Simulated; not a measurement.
The numbers below are computed, except where a source is named.
Species: the neptunium ion Np3+. Configuration: [Xe] 4f14 5d10 5f4 6s1 6p6 7p1 (not the ground configuration). Level of theory: scalar-relativistic Kohn-Sham, exchange-only r2SCAN, spin-polarised, spherical densities, finite nucleus; open shells are filled with parallel spins first (spin-orbit coupling, left out, can overturn this in heavy ions); meta-GGA in the generalised Kohn-Sham scheme; Fermi nuclear charge, rms radius 5.7436 fm (a radial shooting solver on a logarithmic mesh with Libxc functionals).

Unscreened Slater integrals over Kohn-Sham orbitals (cm^-1). They are taken over the spin-up orbitals.

integral    value
F0(7p,7p)   50574
F2(7p,7p)   28711
F0(7p,5f)   63677
F2(7p,5f)   13514
G2(7p,5f)  3434.6
G4(7p,5f)  3170.5
F0(7p,6p)   61952
F2(7p,6p)   17622
G0(7p,6p)  3012.3
G2(7p,6p)  4291.2
F0(7p,6s)   63145
G1(7p,6s)  5387.2
F0(5f,5f)  154850
F2(5f,5f)   77486
F4(5f,5f)   50569
F6(5f,5f)   37089
F0(5f,6p)  129180
F2(5f,6p)   59737
G2(5f,6p)   40893
G4(5f,6p)   30289
F0(5f,6s)  144890
G3(5f,6s)   47594
F0(6p,6p)  116630
F2(6p,6p)   64182
F0(6p,6s)  125890
G1(6p,6s)   79797
F0(6s,6s)  139080

Derived for the open shells (J is the average intra-shell exchange parameter used in DFT+U). 5f: F4/F2 = 0.653, F6/F2 = 0.479, J = (286 F2 + 195 F4 + 250 F6)/6435 = 6417 cm^-1. 7p: J = F2/5 = 5742 cm^-1.

Time and hardware: the run behind this needed 0.36 s on one thread of Arm Neoverse N1. The host was shared with other jobs, which can slow a run.
